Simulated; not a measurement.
Reactions of ClFH4N2Si, SMILES `N[Si](N)(F)Cl`.

Calculated with an electronic-structure code (gas phase, PBE0-D4/def2-TZVP geometries, no zero-point term in ΔE). CCSD(T)/CBS adds triple-zeta CCSD(T) − MP2 to the extrapolated MP2 energy (def2 sets, frozen cores). This one scheme is used for every species. Functionals use def2-TZVPP. def2 core potentials past Kr. For Br, Ge, In, Mg, Sn outer-core shells are correlated without core-valence functions, which leaves a few kJ/mol of doubt a bond. Scalar relativity is left out up to krypton. Each species was taken in one conformer, which may not be the lowest.

| reaction | r2SCAN-D4 (eV) | CCSD/CBS(def2) (eV) | MP2/CBS(def2) (eV) | HF/CBS(def2) (eV) | CCSD(T)/CBS(def2) (eV) |
| --- | --- | --- | --- | --- | --- |
| `N[Si](N)(F)Cl` + SiH₄ → `N[Si](N)([SiH3])Cl` + H–F | 1.73 | 1.75 | 1.71 | 2.11 | 1.69 |
| `N[Si](N)(F)Cl` + `N[Si]S` → `N[Si](N)(N)F` + `S[Si]Cl` | 0.24 | 0.21 | 0.22 | 0.23 | 0.21 |
| `N[Si](N)(F)Cl` + `C[SiH2]N` → `N[SiH](F)Cl` + `C[SiH](N)N` | 0.14 | 0.12 | 0.10 | 0.14 | 0.11 |
| `N[Si](N)(F)Cl` + `C[CH2][Mg][Cl]` → `CC[Si](N)(N)Cl` + `[F][Mg][Cl]` | -0.48 | -0.46 | -0.53 | -0.39 | -0.47 |
| `N[Si](N)(F)Cl` + `F[CH2][GeH2][Br]` → `N[Si](N)(F)CF` + `[Cl][GeH2][Br]` | 0.30 | 0.32 | 0.35 | 0.24 | 0.32 |
| `N[Si](N)(F)Cl` + `F[CH]([SiH3])[SnH3]` → `N[Si](F)([SiH3])Cl` + `N[CH](F)[SnH3]` | 1.04 | 1.17 | 1.23 | 1.23 | 1.15 |
| `N[Si](N)(F)Cl` + `C=NB[SiH3]` → `C=N[Si](N)(N)F` + `[SiH3]BCl` | 1.15 | 0.93 | 0.99 | 0.76 | 0.96 |
| `N[Si](N)(F)Cl` + `C=[CH][InH2]` → `C=C[Si](N)(N)F` + `[Cl][InH2]` | -0.49 | -0.47 | -0.41 | -0.59 | -0.45 |
| `N[Si](N)(F)Cl` + `B[SiH2]Br` → `N[Si](N)(Cl)Br` + `B[SiH2]F` | 0.26 | 0.26 | 0.20 | 0.32 | 0.24 |
| `N[Si](N)(F)Cl` + `C[SiH](N)Br` → `N[Si](F)(Cl)Br` + `C[SiH](N)N` | 0.41 | 0.40 | 0.38 | 0.45 | 0.39 |

Largest T1 diagnostic: 0.017, for `C=NB[SiH3]`.

Wall times of runs on species here (2 to 15 atoms): PBE0-D4/def2-TZVPP single point (30 runs), 0.15 to 14 s each on 2 to 4 threads, plus one NVIDIA H100 GPU for 2 of the runs; PBE0-D4/def2-TZVP vibrational analysis (26 runs), 1.2 s to 6.5 min each on 2 to 4 threads. They ran on various AMD EPYC, Arm Neoverse and Intel Xeon processors (where recorded). Some hosts and some GPUs were shared with other jobs. The program was a development build.
